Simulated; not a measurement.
C$_{7}$H$_{8}$, charge +1, doublet, at a GFN2-xTB geometry (a state made from the parent by changing its charge; the spin is typed, not shown lowest). Base run: the program with HF/def2-SVP.

Geometry (Å):
```xyz
15

C      1.1749    -0.4777     0.6435
C      0.7881     0.8138     0.8597
C     -0.2727     1.1409    -0.1648
C     -1.3258     0.2494     0.4501
C     -0.9390    -1.0422     0.2338
C      0.3676    -0.9973    -0.5229
C      0.1873     0.2832    -1.3565
H      1.8823    -1.0603     1.2077
H      1.1204     1.4837     1.6337
H     -0.5204     2.1831    -0.3227
H     -2.1860     0.6008     0.9930
H     -1.4242    -1.9432     0.5670
H      0.7040    -1.9054    -1.0073
H     -0.5738     0.1845    -2.1282
H      1.1162     0.6358    -1.8007
```
Charge +1, spin multiplicity 2.
Orbitals are unrestricted.
All else is at the program's defaults.

Variants of this job, named by their change:

| change | basis functions | E (Eh) | core-seconds (rough) |
|---|---|---|---|
| base | 138 | -269.18915 | 8 |
| basis = 3-21G | 79 | -267.89317 | 3 |
| basis = pcseg-0 | 79 | -268.61515 | 5 |
| basis = 6-31G* | 121 | -269.39460 | 10 |
| basis = cc-pVDZ | 138 | -269.41328 | 6 |
| basis = pcseg-1 | 138 | -269.30623 | 8 |
| basis = 6-31+G* | 149 | -269.39706 | 10 |
| basis = 6-311G** | 174 | -269.45153 | 20 |
| basis = def2-SVPD | 204 | -269.20140 | 20 |
| basis = aug-pcseg-1 | 233 | -269.32809 | 30 |
| basis = 6-311+G(2d,p) | 237 | -269.46190 | 30 |
| basis = def2-TZVP | 265 | -269.48456 | 30 |
| basis = cc-pVTZ | 322 | -269.48017 | 100 |

Totals compare only among sets that treat the same electrons; sets with core potentials leave the core out.
